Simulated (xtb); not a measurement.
CH$_{2}$Cl$_{6}$Si$_{2}$, charge -1, doublet, at a GFN2-xTB geometry (a state made from the parent by changing its charge; the spin is typed, not shown lowest).

xtb was given this input:
```
$ xtb mol.xyz --gfn 2 --chrg -1 --uhf 1 --gbsa acetonitrile --json

# file mol.xyz
11

Cl     3.08799008    -0.39677225    -1.26569421
Si     1.47398113     0.29321702    -0.19461162
Cl     2.17933231     0.66766398     1.66884890
Cl     0.97661910     2.06905610    -1.02181231
C      0.10544345    -0.99510331    -0.21573527
Si    -1.63560367    -0.25343323     0.20330251
Cl    -2.05187644     0.25737694    -1.98728099
Cl    -1.20310332    -0.20377725     2.43948372
Cl    -2.91612256    -1.88424425     0.27626352
H      0.33616261    -1.78103735     0.50587682
H      0.05562643    -1.46347131    -1.19988467
```

Q: What does this run give for the total energy, partial charges in atom order?

A: 
```json
{
  "total_energy": "-34.435301 Ha",
  "partial_charges_in_atom_order": "Cl1 -0.20, Si2 0.58, Cl3 -0.21, Cl4 -0.21, C5 -0.22, Si6 0.53, Cl7 -0.52, Cl8 -0.51, Cl9 -0.35, H10 0.05, H11 0.05"
}
```
